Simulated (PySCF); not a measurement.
PySCF job for (1-methylcyclobutyl)silane (C5H12Si), SMILES CC1([SiH3])CCC1, PBE/def2-TZVP. Coordinates come from a B3LYP-D3(BJ)/def2-SVP optimisation.

```python
import numpy as np
from pyscf import gto, scf, dft, lo
from pyscf.data import radii

mol = gto.M(
    atom='''
    C     1.87604501    0.42141485   -0.00000000
    C     0.40204861    0.02168558    0.00000000
    Si   -0.71501827    1.55639137    0.00000000
    C    -0.03718078   -1.01473457   -1.08642365
    C    -0.80310015   -1.80677698   -0.00000000
    C    -0.03718079   -1.01473457    1.08642365
    H     2.13712388    1.01797099   -0.89029633
    H     2.52149218   -0.47474674    0.00000001
    H     2.13712388    1.01797100    0.89029634
    H    -2.15332395    1.15281923   -0.00000001
    H    -0.45530448    2.38722694    1.21459987
    H    -0.45530446    2.38722694   -1.21459987
    H     0.83333687   -1.57024360   -1.47286476
    H    -0.61540785   -0.64972173   -1.95124961
    H    -1.87956250   -1.57906343   -0.00000001
    H    -0.68163820   -2.90007919    0.00000000
    H    -0.61540785   -0.64972173    1.95124962
    H     0.83333686   -1.57024359    1.47286476
    ''',
    basis='def2-TZVP',
    charge=0,
    spin=0,
    symmetry=True,
    max_memory=1600,
    verbose=4,
)
mf = dft.RKS(mol, xc='pbe').density_fit(auxbasis='def2-universal-jkfit')
mf.grids.level = 3
mf.conv_tol = 1e-10
mf.max_cycle = 100
mf.kernel()
mf.analyze()

dm = mf.make_rdm1()
dma, dmb = (dm[0], dm[1]) if dm.ndim == 3 else (dm / 2, dm / 2)
S, Zs, sl = mol.intor('int1e_ovlp'), mol.atom_charges(), mol.aoslice_by_atom()[:, 2:]
def atom_sum(d, blocks=sl):
    return np.array([d[p0:p1].sum() for p0, p1 in blocks])
pop = {'Mulliken': (atom_sum(np.diag(dma @ S)), atom_sum(np.diag(dmb @ S)))}
for name, c in (('lowdin', lo.orth_ao(mol, 'lowdin', pre_orth_ao=None)), ('meta_lowdin', lo.orth_ao(mol, 'meta_lowdin'))):
    c = S @ c
    pop[name] = (atom_sum(np.diag(c.T @ dma @ c)), atom_sum(np.diag(c.T @ dmb @ c)))
orbo = mf.mo_coeff[:, mf.mo_occ > 0]
c = S @ lo.vec_lowdin(lo.iao.iao(mol, orbo), S)
ref = lo.iao.reference_mol(mol).aoslice_by_atom()[:, 2:]
pop['IAO'] = (atom_sum(np.diag(c.T @ dma @ c), ref), atom_sum(np.diag(c.T @ dmb @ c), ref))
for name, (a, b) in pop.items():
    print(name, 'charges', (Zs - a - b).round(4), 'spin', (a - b).round(4))
PS, RS = (dma + dmb) @ S, (dma - dmb) @ S
mayer = np.array([[(PS[a:b, c:d] * PS[c:d, a:b].T + RS[a:b, c:d] * RS[c:d, a:b].T).sum() for c, d in sl] for a, b in sl])
c = S @ lo.orth_ao(mol, 'lowdin', pre_orth_ao=None)
wa, wb = c.T @ dma @ c, c.T @ dmb @ c
wiberg = np.array([[2 * (wa[a:b, e:f]**2 + wb[a:b, e:f]**2).sum() for e, f in sl] for a, b in sl])
for i in range(mol.natm):
    for j in range(i):
        if max(mayer[i, j], wiberg[i, j]) > 0.1:
            print(f'bond order {mol.atom_symbol(j)}{j + 1}-{mol.atom_symbol(i)}{i + 1}: Mayer {mayer[i, j]:.3f}, Wiberg (Lowdin) {wiberg[i, j]:.3f}')
# multipoles about the centre of nuclear charge
Zn = np.array([gto.charge(mol.atom_pure_symbol(i)) for i in range(mol.natm)])
O = Zn @ mol.atom_coords() / Zn.sum()
R = mol.atom_coords() - O
with mol.with_common_orig(O):
    r, rr = mol.intor('int1e_r'), mol.intor('int1e_rr').reshape(3, 3, mol.nao, mol.nao)
dip = (Zs @ R - np.einsum('xij,ij->x', r, dma + dmb)) * 2.541746473
q2 = np.einsum('a,ax,ay->xy', Zs, R, R) - np.einsum('xyij,ij->xy', rr, dma + dmb)
quad = (1.5 * q2 - 0.5 * np.trace(q2) * np.eye(3)) * 1.3450342
print('dipole / D', dip.round(4), 'traceless quadrupole (Buckingham) / D A', quad.round(4))
# charges fitted to the electrostatic potential on shells of 1.4 to 2.0 van der Waals radii
rv = radii.VDW[Zn]
leb = dft.LebedevGrid.MakeAngularGrid(50)[:, :3]
pts = np.vstack([p for s in (1.4, 1.6, 1.8, 2.0) for i in range(mol.natm) for p in [mol.atom_coord(i) + s * rv[i] * leb]
                 for p in [p[(np.linalg.norm(p[:, None] - mol.atom_coords(), axis=2) >= s * rv - 1e-6).all(1)]]])
A = 1 / np.linalg.norm(pts[:, None] - mol.atom_coords(), axis=2)
V = A @ Zs - np.hstack([np.einsum('gij,ij->g', mol.intor('int1e_grids', grids=p), dma + dmb) for p in np.array_split(pts, 40)])
n = mol.natm
esp = np.linalg.solve(np.block([[A.T @ A, np.ones((n, 1))], [np.ones((1, n)), np.zeros((1, 1))]]), np.r_[A.T @ V, mol.charge])[:n]
print('ESP charges', esp.round(4))
```

Log of the run:

```
PySCF version 2.14.0

[INPUT] verbose = 4
[INPUT] num. atoms = 18
[INPUT] num. electrons = 56
[INPUT] charge = 0
[INPUT] spin (= nelec alpha-beta = 2S) = 0
[INPUT] symmetry True subgroup None
[INPUT] Mole.unit = angstrom
[INPUT] Symbol           X                Y                Z      unit          X                Y                Z       unit  Magmom
[INPUT]  1 C      1.876045010000   0.421414850000   0.000000000000 AA    3.545211266257   0.796358651325   0.000000000000 Bohr   0.0
[INPUT]  2 C      0.402048610000   0.021685580000   0.000000000000 AA    0.759761761662   0.040979807052   0.000000000000 Bohr   0.0
[INPUT]  3 Si    -0.715018270000   1.556391370000   0.000000000000 AA   -1.351188704360   2.941153431937   0.000000000000 Bohr   0.0
[INPUT]  4 C     -0.037180780000  -1.014734570000  -1.086423650000 AA   -0.070261491298  -1.917570426428  -2.053043153750 Bohr   0.0
[INPUT]  5 C     -0.803100150000  -1.806776980000   0.000000000000 AA   -1.517639334097  -3.414313660369   0.000000000000 Bohr   0.0
[INPUT]  6 C     -0.037180790000  -1.014734570000   1.086423650000 AA   -0.070261510195  -1.917570426428   2.053043153750 Bohr   0.0
[INPUT]  7 H      2.137123880000   1.017970990000  -0.890296330000 AA    4.038578827468   1.923686373852  -1.682416233405 Bohr   0.0
[INPUT]  8 H      2.521492180000  -0.474746740000   0.000000010000 AA    4.764929645433  -0.897141317130   0.000000018897 Bohr   0.0
[INPUT]  9 H      2.137123880000   1.017971000000   0.890296340000 AA    4.038578827468   1.923686392750   1.682416252303 Bohr   0.0
[INPUT] 10 H     -2.153323950000   1.152819230000  -0.000000010000 AA   -4.069192522967   2.178512615832  -0.000000018897 Bohr   0.0
[INPUT] 11 H     -0.455304480000   2.387226940000   1.214599870000 AA   -0.860400770488   4.511205113784   2.295261105232 Bohr   0.0
[INPUT] 12 H     -0.455304460000   2.387226940000  -1.214599870000 AA   -0.860400732693   4.511205113784  -2.295261105232 Bohr   0.0
[INPUT] 13 H      0.833336870000  -1.570243600000  -1.472864760000 AA    1.574778453802  -2.967330352851  -2.783311014923 Bohr   0.0
[INPUT] 14 H     -0.615407850000  -0.649721730000  -1.951249610000 AA   -1.162952291407  -1.227796126879  -3.687327363564 Bohr   0.0
[INPUT] 15 H     -1.879562500000  -1.579063430000  -0.000000010000 AA   -3.551858359003  -2.983997416016  -0.000000018897 Bohr   0.0
[INPUT] 16 H     -0.681638200000  -2.900079190000   0.000000000000 AA   -1.288109514042  -5.480355408650   0.000000000000 Bohr   0.0
[INPUT] 17 H     -0.615407850000  -0.649721730000   1.951249620000 AA   -1.162952291407  -1.227796126879   3.687327382462 Bohr   0.0
[INPUT] 18 H      0.833336860000  -1.570243590000   1.472864760000 AA    1.574778434905  -2.967330333954   2.783311014923 Bohr   0.0

nuclear repulsion = 309.462162129365
point group symmetry = Cs
symmetry origin: [-7.13714802e-17  4.38686432e-09  3.37451091e-10]
symmetry axis x: [ 1.00000000e+00 -9.41810996e-10 -8.03857821e-10]
symmetry axis y: [-9.41810996e-10 -1.00000000e+00 -3.94687948e-10]
symmetry axis z: [ 8.03857821e-10 -3.94688128e-10  1.00000000e+00]
num. orbitals of irrep A' = 163
num. orbitals of irrep A" = 101
number of shells = 116
number of NR pGTOs = 389
number of NR cGTOs = 264
basis = def2-TZVP
ecp = {}


[settings echo left out]
init E= -486.93114165495
HOMO (A') = -0.315690058135594  LUMO (A') = -0.0439328568208985  gap/eV = 7.39489
cycle= 1 E= -486.760552863554  delta_E= 0.171  |g|= 0.58  |ddm|= 3.15
HOMO (A') = -0.144516059205021  LUMO (A') = 0.0233532240493327  gap/eV = 4.56796
cycle= 2 E= -486.561781879203  delta_E= 0.199  |g|= 1.03  |ddm|= 2.21
HOMO (A') = -0.24361567677223  LUMO (A') = -0.00155334559752287  gap/eV = 6.58685
cycle= 3 E= -486.850323274673  delta_E= -0.289  |g|= 0.125  |ddm|= 1.76
HOMO (A') = -0.236437071685661  LUMO (A') = -0.00333485460012639  gap/eV = 6.34303
cycle= 4 E= -486.853495323759  delta_E= -0.00317  |g|= 0.0572  |ddm|= 0.16
HOMO (A') = -0.239934434039682  LUMO (A') = -0.00448416528094953  gap/eV = 6.40693
cycle= 5 E= -486.854230477231  delta_E= -0.000735  |g|= 0.0116  |ddm|= 0.0459
HOMO (A') = -0.239384019603428  LUMO (A') = -0.0038941215287025  gap/eV = 6.40801
cycle= 6 E= -486.854259645819  delta_E= -2.92e-05  |g|= 0.00373  |ddm|= 0.0149
HOMO (A') = -0.239491552454602  LUMO (A') = -0.0039736989985748  gap/eV = 6.40877
cycle= 7 E= -486.854263174065  delta_E= -3.53e-06  |g|= 0.000868  |ddm|= 0.00459
HOMO (A') = -0.239476384162643  LUMO (A') = -0.00397190851958129  gap/eV = 6.40840
cycle= 8 E= -486.854263345527  delta_E= -1.71e-07  |g|= 0.000301  |ddm|= 0.00111
HOMO (A') = -0.239468903492313  LUMO (A') = -0.00396285808640684  gap/eV = 6.40845
cycle= 9 E= -486.854263368115  delta_E= -2.26e-08  |g|= 6.26e-05  |ddm|= 0.000426
HOMO (A') = -0.239474955828658  LUMO (A') = -0.00396813767073922  gap/eV = 6.40847
cycle= 10 E= -486.854263369272  delta_E= -1.16e-09  |g|= 1e-05  |ddm|= 0.000108
HOMO (A') = -0.239474923752571  LUMO (A') = -0.00396767960367228  gap/eV = 6.40848
[...]
pop of  3 C 4f-1          0.00009
pop of  3 C 4f+0          0.00012
pop of  3 C 4f+1          0.00025
pop of  3 C 4f+2          0.00016
pop of  3 C 4f+3          0.00002
pop of  4 C 1s            1.99985
pop of  4 C 2s            1.02051
pop of  4 C 3s            0.00205
pop of  4 C 4s            0.00062
pop of  4 C 5s            0.00003
pop of  4 C 2px           1.07939
pop of  4 C 2py           1.08155
pop of  4 C 2pz           1.01453
pop of  4 C 3px           0.00242
pop of  4 C 3py           0.00204
pop of  4 C 3pz           0.00170
pop of  4 C 4px           0.00030
pop of  4 C 4py           0.00026
pop of  4 C 4pz           0.00030
pop of  4 C 3dxy          0.00173
pop of  4 C 3dyz          0.00057
pop of  4 C 3dz^2         0.00096
pop of  4 C 3dxz          0.00050
pop of  4 C 3dx2-y2       0.00056
pop of  4 C 4dxy          0.00013
pop of  4 C 4dyz          0.00012
pop of  4 C 4dz^2         0.00025
pop of  4 C 4dxz          0.00009
pop of  4 C 4dx2-y2       0.00050
pop of  4 C 4f-3          0.00049
pop of  4 C 4f-2          0.00001
pop of  4 C 4f-1          0.00034
pop of  4 C 4f+0          0.00003
pop of  4 C 4f+1          0.00037
pop of  4 C 4f+2          0.00002
pop of  4 C 4f+3          0.00039
pop of  5 C 1s            1.99985
pop of  5 C 2s            1.03059
pop of  5 C 3s            0.00189
pop of  5 C 4s            0.00066
pop of  5 C 5s            0.00004
pop of  5 C 2px           1.09445
pop of  5 C 2py           1.03856
pop of  5 C 2pz           1.03375
pop of  5 C 3px           0.00162
pop of  5 C 3py           0.00183
pop of  5 C 3pz           0.00274
pop of  5 C 4px           0.00040
pop of  5 C 4py           0.00046
pop of  5 C 4pz           0.00036
pop of  5 C 3dxy          0.00101
pop of  5 C 3dyz          0.00077
pop of  5 C 3dz^2         0.00120
pop of  5 C 3dxz          0.00069
pop of  5 C 3dx2-y2       0.00048
pop of  5 C 4dxy          0.00030
pop of  5 C 4dyz          0.00024
pop of  5 C 4dz^2         0.00017
pop of  5 C 4dxz          0.00037
pop of  5 C 4dx2-y2       0.00008
pop of  5 C 4f-3          0.00015
pop of  5 C 4f-2          0.00077
pop of  5 C 4f-1          0.00009
pop of  5 C 4f+0          0.00012
pop of  5 C 4f+1          0.00025
pop of  5 C 4f+2          0.00016
pop of  5 C 4f+3          0.00002
pop of  6 H 1s            0.87945
pop of  6 H 2s            0.00343
pop of  6 H 3s            0.00240
pop of  6 H 2px           0.00013
pop of  6 H 2py           0.00020
pop of  6 H 2pz           0.00040
pop of  7 H 1s            0.88574
pop of  7 H 2s            0.00344
pop of  7 H 3s            0.00236
pop of  7 H 2px           0.00028
pop of  7 H 2py           0.00036
pop of  7 H 2pz           0.00006
pop of  8 H 1s            0.87945
pop of  8 H 2s            0.00343
pop of  8 H 3s            0.00240
pop of  8 H 2px           0.00013
pop of  8 H 2py           0.00020
pop of  8 H 2pz           0.00040
pop of  9 H 1s            1.07831
pop of  9 H 2s            0.00254
pop of  9 H 3s            0.00055
pop of  9 H 2px           0.00280
pop of  9 H 2py           0.00026
pop of  9 H 2pz           0.00001
pop of  10 H 1s           1.07779
pop of  10 H 2s           0.00280
pop of  10 H 3s           0.00055
pop of  10 H 2px          0.00013
pop of  10 H 2py          0.00092
pop of  10 H 2pz          0.00204
pop of  11 H 1s           1.07779
pop of  11 H 2s           0.00280
pop of  11 H 3s           0.00055
pop of  11 H 2px          0.00013
pop of  11 H 2py          0.00092
pop of  11 H 2pz          0.00204
pop of  12 H 1s           0.88669
pop of  12 H 2s           0.00353
pop of  12 H 3s           0.00239
pop of  12 H 2px          0.00038
pop of  12 H 2py          0.00027
pop of  12 H 2pz          0.00020
pop of  13 H 1s           0.89112
pop of  13 H 2s           0.00372
pop of  13 H 3s           0.00236
pop of  13 H 2px          0.00026
pop of  13 H 2py          0.00017
pop of  13 H 2pz          0.00042
pop of  14 H 1s           0.88120
pop of  14 H 2s           0.00348
pop of  14 H 3s           0.00240
pop of  14 H 2px          0.00058
pop of  14 H 2py          0.00013
pop of  14 H 2pz          0.00015
pop of  15 H 1s           0.88429
pop of  15 H 2s           0.00364
pop of  15 H 3s           0.00237
pop of  15 H 2px          0.00015
pop of  15 H 2py          0.00054
pop of  15 H 2pz          0.00012
pop of  16 H 1s           0.89112
pop of  16 H 2s           0.00372
pop of  16 H 3s           0.00236
pop of  16 H 2px          0.00026
pop of  16 H 2py          0.00017
pop of  16 H 2pz          0.00042
pop of  17 H 1s           0.88669
pop of  17 H 2s           0.00353
pop of  17 H 3s           0.00239
pop of  17 H 2px          0.00038
pop of  17 H 2py          0.00027
pop of  17 H 2pz          0.00020
 [note: PySCF takes these on meta-Lowdin orbitals]
 ** Mulliken atomic charges  **
charge of    0C =     -0.34488
charge of    1C =     -0.14408
charge of    2Si =      0.40895
charge of    3C =     -0.21408
charge of    4C =     -0.21258
charge of    5C =     -0.21408
charge of    6H =      0.11399
charge of    7H =      0.10775
charge of    8H =      0.11399
charge of    9H =     -0.08446
charge of   10H =     -0.08424
charge of   11H =     -0.08424
charge of   12H =      0.10654
charge of   13H =      0.10196
charge of   14H =      0.11206
charge of   15H =      0.10889
charge of   16H =      0.10196
charge of   17H =      0.10654
Dipole moment(X, Y, Z, Debye):  0.49334, -0.75817,  0.00000
Mulliken charges [-0.3921  0.0774  0.0797 -0.1899 -0.1968 -0.1899  0.1238  0.1071  0.1238
 -0.0314 -0.0325 -0.0325  0.0771  0.1026  0.1056  0.0881  0.1026  0.0771] spin [0. 0. 0. 0. 0. 0. 0. 0. 0. 0. 0. 0. 0. 0. 0. 0. 0. 0.]
lowdin charges [-0.2956 -0.3775  0.2752 -0.2151 -0.2455 -0.2151  0.1284  0.1229  0.1284
 -0.027  -0.0305 -0.0305  0.135   0.1271  0.134   0.1239  0.1271  0.135 ] spin [0. 0. 0. 0. 0. 0. 0. 0. 0. 0. 0. 0. 0. 0. 0. 0. 0. 0.]
meta_lowdin charges [-0.3449 -0.1441  0.409  -0.2141 -0.2126 -0.2141  0.114   0.1078  0.114
 -0.0845 -0.0842 -0.0842  0.1065  0.102   0.1121  0.1089  0.102   0.1065] spin [0. 0. 0. 0. 0. 0. 0. 0. 0. 0. 0. 0. 0. 0. 0. 0. 0. 0.]
IAO charges [-0.4263 -0.2037  0.5385 -0.2682 -0.2697 -0.2682  0.1426  0.1355  0.1426
 -0.1108 -0.1103 -0.1103  0.1347  0.13    0.1408  0.1379  0.13    0.1347] spin [0. 0. 0. 0. 0. 0. 0. 0. 0. 0. 0. 0. 0. 0. 0. 0. 0. 0.]
bond order C1-C2: Mayer 0.922, Wiberg (Lowdin) 1.229
bond order C1-Si3: Mayer 0.013, Wiberg (Lowdin) 0.169
bond order C2-Si3: Mayer 0.989, Wiberg (Lowdin) 1.028
bond order C1-C4: Mayer 0.013, Wiberg (Lowdin) 0.125
bond order C2-C4: Mayer 0.990, Wiberg (Lowdin) 1.077
bond order Si3-C4: Mayer 0.040, Wiberg (Lowdin) 0.152
bond order C2-C5: Mayer -0.043, Wiberg (Lowdin) 0.264
bond order C4-C5: Mayer 1.077, Wiberg (Lowdin) 1.176
bond order C1-C6: Mayer 0.013, Wiberg (Lowdin) 0.125
bond order C2-C6: Mayer 0.990, Wiberg (Lowdin) 1.077
bond order Si3-C6: Mayer 0.040, Wiberg (Lowdin) 0.152
bond order C4-C6: Mayer -0.038, Wiberg (Lowdin) 0.270
bond order C5-C6: Mayer 1.077, Wiberg (Lowdin) 1.176
bond order C1-H7: Mayer 0.970, Wiberg (Lowdin) 0.894
bond order C1-H8: Mayer 0.944, Wiberg (Lowdin) 0.887
bond order C1-H9: Mayer 0.970, Wiberg (Lowdin) 0.894
bond order Si3-H10: Mayer 0.938, Wiberg (Lowdin) 0.938
bond order Si3-H11: Mayer 0.943, Wiberg (Lowdin) 0.945
bond order Si3-H12: Mayer 0.943, Wiberg (Lowdin) 0.945
bond order C4-H13: Mayer 0.909, Wiberg (Lowdin) 0.849
bond order C4-H14: Mayer 0.950, Wiberg (Lowdin) 0.870
bond order C5-H15: Mayer 0.939, Wiberg (Lowdin) 0.861
bond order C5-H16: Mayer 0.932, Wiberg (Lowdin) 0.880
bond order C6-H17: Mayer 0.950, Wiberg (Lowdin) 0.870
bond order C6-H18: Mayer 0.909, Wiberg (Lowdin) 0.849
dipole / D [ 0.4933 -0.7582  0.    ] traceless quadrupole (Buckingham) / D A [[ 0.6147  0.3123  0.    ]
 [ 0.3123 -0.9299  0.    ]
 [ 0.      0.      0.3153]]
ESP charges [-0.7755  0.6198  0.0509 -0.4087  0.0193 -0.4087  0.1789  0.1791  0.1789
 -0.0385 -0.0582 -0.0582  0.1187  0.0993  0.0384  0.0465  0.0993  0.1187]
```

The run converged.
